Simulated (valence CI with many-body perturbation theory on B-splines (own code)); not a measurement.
# E1 transitions of Hs³⁺

Method: valence CI with perturbative core correlation (CI+MBPT): five valence electrons over a frozen Dirac-Fock core [Rn] 5f14, a basis of 7 s, 7 p, 8 d, 6 f, 4 g, 1 h functions for each j, with the one-electron correlation potential Σ1 (screened to all orders), the two-electron term Σ2, the three-electron term Σ3, Breit, model QED; selected single and double excitations, second order for the rest, scaled by the run's own slope (own B-spline code, finite nucleus).

No measured levels were compared; by estimate terms of the open shell hold to 2 to 4 % of their energy, and close levels can change places; different configurations can be misplaced against each other by 1,000 to 8,000 cm⁻¹. Among the levels kept, up to 2500 cm⁻¹ of a level comes from second order outside the variational space, and about a tenth of that is noise between levels of different J, which matters for small intervals.

Lines 251 to 300 of 581 in falling wavelength, among levels below 125075 cm⁻¹, chosen from the strongest by gf and those to the six lowest levels. Wavelengths and rates use the calculated energies, so an error of 2000 cm⁻¹ moves a line at 1231 Å by 2.5 % and its rate by three times that or more. Electric multipoles are in the length gauge, E1 and E2 with the static RPA response of the core. Weak lines are less certain than strong ones. Lines between different terms over intervals too small for the method are left out, as are lines whose strength nearly cancels. Where a level lies close to another of its J and parity, the split of strength between their lines is uncertain. The highest levels of a list are the least certain.

Levels are named by their leading jj configuration (3d3/2^4 stands for four electrons in 3d with j = 3/2), which in mixed levels can hold well under half, so a name can repeat and another be missing. Letters in brackets count levels of one name in rising energy.

```
λ vac (Å)                               Upper                            Lower   A (s⁻¹)  S (a.u.)
     1231  (6d3/2^2 6d5/2 7s 7p1/2) J=3/2 [a]     (6d3/2^3 6d5/2 7s) J=3/2 [a]  2.70e+08  9.94e-01
     1230   (6d3/2^2 6d5/2^2 7p1/2) J=5/2 [a]     (6d3/2^3 6d5/2 7s) J=3/2 [a]  1.88e+08  1.04e+00
     1229     (6d3/2 6d5/2^3 7p1/2) J=7/2 [a]      (6d3/2^2 6d5/2^3) J=5/2 [a]  6.62e+07  4.86e-01
     1227     (6d3/2 6d5/2^3 7p1/2) J=7/2 [a]   (6d3/2^2 6d5/2^2 7s) J=9/2 [a]  1.94e+08  1.41e+00
     1225   (6d3/2^2 6d5/2^2 7p1/2) J=7/2 [c]      (6d3/2^3 6d5/2^2) J=7/2 [a]  5.34e+07  3.87e-01
     1225  (6d3/2^2 6d5/2^2 7p1/2) J=11/2 [b]          (6d3/2^3 6d5/2^2) J=9/2  1.07e+08  1.16e+00
     1225  (6d3/2 6d5/2^2 7s 7p1/2) J=9/2 [a]      (6d3/2^2 6d5/2^3) J=7/2 [a]  5.38e+07  4.88e-01
     1224        (6d3/2^3 7s 7p1/2) J=3/2 [b]            (6d3/2^4 6d5/2) J=5/2  2.29e+08  8.28e-01
     1224   (6d3/2^2 6d5/2^2 7p1/2) J=7/2 [b]      (6d3/2^3 6d5/2^2) J=5/2 [a]  2.32e+08  1.67e+00
     1223     (6d3/2 6d5/2^3 7p1/2) J=9/2 [a]      (6d3/2^3 6d5/2^2) J=7/2 [b]  4.83e+07  4.37e-01
     1219   (6d3/2^2 6d5/2^2 7p1/2) J=9/2 [c]          (6d3/2^3 6d5/2^2) J=9/2  1.85e+08  1.65e+00
     1217  (6d3/2 6d5/2^2 7s 7p1/2) J=9/2 [a]   (6d3/2^2 6d5/2^2 7s) J=9/2 [a]  5.61e+07  5.00e-01
     1216  (6d3/2^2 6d5/2^2 7p1/2) J=11/2 [b]         (6d3/2^3 6d5/2^2) J=11/2  6.17e+08  6.57e+00
     1216   (6d3/2^2 6d5/2^2 7p1/2) J=7/2 [f]   (6d3/2^2 6d5/2^2 7s) J=7/2 [a]  5.10e+07  3.62e-01
     1215   (6d3/2^2 6d5/2^2 7p1/2) J=1/2 [a]     (6d3/2^3 6d5/2 7s) J=3/2 [a]  1.02e+08  1.81e-01
     1213  (6d3/2^2 6d5/2 7s 7p1/2) J=7/2 [d]      (6d3/2^3 6d5/2^2) J=7/2 [b]  4.24e+07  2.99e-01
     1213     (6d3/2 6d5/2^2 7s 7p1/2) J=11/2  (6d3/2^2 6d5/2^2 7s) J=11/2 [a]  2.04e+08  2.16e+00
     1212   (6d3/2^2 6d5/2^2 7p1/2) J=7/2 [b]     (6d3/2^3 6d5/2 7s) J=5/2 [a]  9.59e+07  6.75e-01
     1212     (6d3/2^3 6d5/2 7p1/2) J=7/2 [b]            (6d3/2^4 6d5/2) J=5/2  5.44e+08  3.82e+00
     1211     (6d3/2 6d5/2^3 7p1/2) J=7/2 [c]     (6d3/2^3 6d5/2 7s) J=5/2 [b]  5.38e+07  3.77e-01
     1211     (6d3/2^3 6d5/2 7p1/2) J=5/2 [b]            (6d3/2^4 6d5/2) J=5/2  4.26e+08  2.24e+00
     1210  (6d3/2^2 6d5/2 7s 7p1/2) J=7/2 [b]     (6d3/2^3 6d5/2 7s) J=7/2 [a]  7.93e+07  5.55e-01
     1208   (6d3/2^2 6d5/2^2 7p1/2) J=7/2 [d]     (6d3/2^3 6d5/2 7s) J=7/2 [b]  2.03e+08  1.41e+00
     1208         (6d3/2 6d5/2^3 7p1/2) J=5/2      (6d3/2^2 6d5/2^3) J=5/2 [a]  5.48e+07  2.86e-01
     1207  (6d3/2^2 6d5/2 7s 7p1/2) J=3/2 [c]      (6d3/2^3 6d5/2^2) J=3/2 [a]  2.26e+07  7.86e-02
     1205   (6d3/2^2 6d5/2^2 7p1/2) J=3/2 [a]      (6d3/2^3 6d5/2^2) J=5/2 [a]  4.04e+07  1.40e-01
     1204  (6d3/2^2 6d5/2 7s 7p1/2) J=7/2 [c]   (6d3/2^2 6d5/2^2 7s) J=5/2 [a]  8.78e+07  6.05e-01
     1203     (6d3/2^2 6d5/2 7s 7p1/2) J=11/2         (6d3/2^3 6d5/2 7s) J=9/2  8.97e+07  9.25e-01
     1201  (6d3/2 6d5/2^2 7s 7p1/2) J=9/2 [b]      (6d3/2^2 6d5/2^3) J=7/2 [b]  4.17e+07  3.56e-01
     1199   (6d3/2^2 6d5/2^2 7p1/2) J=7/2 [f]     (6d3/2^3 6d5/2 7s) J=5/2 [b]  4.65e+07  3.17e-01
     1198  (6d3/2^2 6d5/2 7s 7p1/2) J=5/2 [c]     (6d3/2^3 6d5/2 7s) J=7/2 [b]  1.04e+08  5.30e-01
     1197   (6d3/2^2 6d5/2^2 7p1/2) J=5/2 [b]     (6d3/2^3 6d5/2 7s) J=3/2 [a]  3.47e+07  1.76e-01
     1195   (6d3/2^2 6d5/2^2 7p1/2) J=5/2 [f]      (6d3/2^3 6d5/2^2) J=7/2 [b]  5.82e+07  2.94e-01
     1192      (6d3/2 6d5/2^2 7s 7p1/2) J=7/2   (6d3/2^2 6d5/2^2 7s) J=9/2 [b]  4.37e+07  2.93e-01
     1191  (6d3/2^2 6d5/2 7s 7p1/2) J=5/2 [e]     (6d3/2^3 6d5/2 7s) J=3/2 [b]  1.50e+08  7.51e-01
     1190   (6d3/2^2 6d5/2^2 7p1/2) J=5/2 [c]      (6d3/2^3 6d5/2^2) J=5/2 [a]  3.31e+08  1.65e+00
     1190  (6d3/2 6d5/2^2 7s 7p1/2) J=3/2 [a]      (6d3/2^2 6d5/2^3) J=5/2 [a]  8.33e+07  2.77e-01
     1189  (6d3/2^2 6d5/2 7s 7p1/2) J=5/2 [b]     (6d3/2^3 6d5/2 7s) J=7/2 [a]  1.23e+08  6.11e-01
     1188     (6d3/2 6d5/2^3 7p1/2) J=7/2 [c]      (6d3/2^2 6d5/2^3) J=7/2 [b]  4.31e+07  2.86e-01
     1187         (6d3/2^3 6d5/2 7p3/2) J=7/2      (6d3/2^3 6d5/2^2) J=7/2 [b]  5.04e+07  3.32e-01
     1186  (6d3/2^2 6d5/2 7s 7p1/2) J=3/2 [b]     (6d3/2^3 6d5/2 7s) J=3/2 [a]  2.33e+07  7.67e-02
     1184   (6d3/2^2 6d5/2^2 7p1/2) J=5/2 [d]      (6d3/2^3 6d5/2^2) J=3/2 [a]  1.93e+08  9.51e-01
     1182   (6d3/2^2 6d5/2^2 7p1/2) J=7/2 [d]      (6d3/2^3 6d5/2^2) J=7/2 [a]  5.64e+07  3.68e-01
     1180  (6d3/2^2 6d5/2 7s 7p1/2) J=5/2 [b]      (6d3/2^3 6d5/2^2) J=3/2 [a]  1.26e+08  6.14e-01
     1180   (6d3/2^2 6d5/2^2 7p1/2) J=5/2 [c]     (6d3/2^3 6d5/2 7s) J=5/2 [a]  3.54e+07  1.72e-01
     1179     (6d3/2 6d5/2^3 7p1/2) J=9/2 [a]   (6d3/2^2 6d5/2^2 7s) J=9/2 [a]  5.46e+07  4.42e-01
     1179  (6d3/2^2 6d5/2 7s 7p1/2) J=3/2 [c]      (6d3/2^3 6d5/2^2) J=5/2 [a]  2.57e+07  8.32e-02
     1177               (6d3/2^4 7p3/2) J=3/2         (6d3/2^3 6d5/2 7s) J=1/2  1.08e+08  3.49e-01
     1177   (6d3/2^2 6d5/2^2 7p1/2) J=7/2 [d]      (6d3/2^3 6d5/2^2) J=5/2 [b]  3.78e+08  2.44e+00
     1177  (6d3/2^2 6d5/2 7s 7p1/2) J=7/2 [d]      (6d3/2^2 6d5/2^3) J=7/2 [a]  5.09e+07  3.28e-01
```

The run behind this took 15 min on one thread of Intel Xeon at 2.3 GHz. The host was shared with other jobs, which can slow a run.
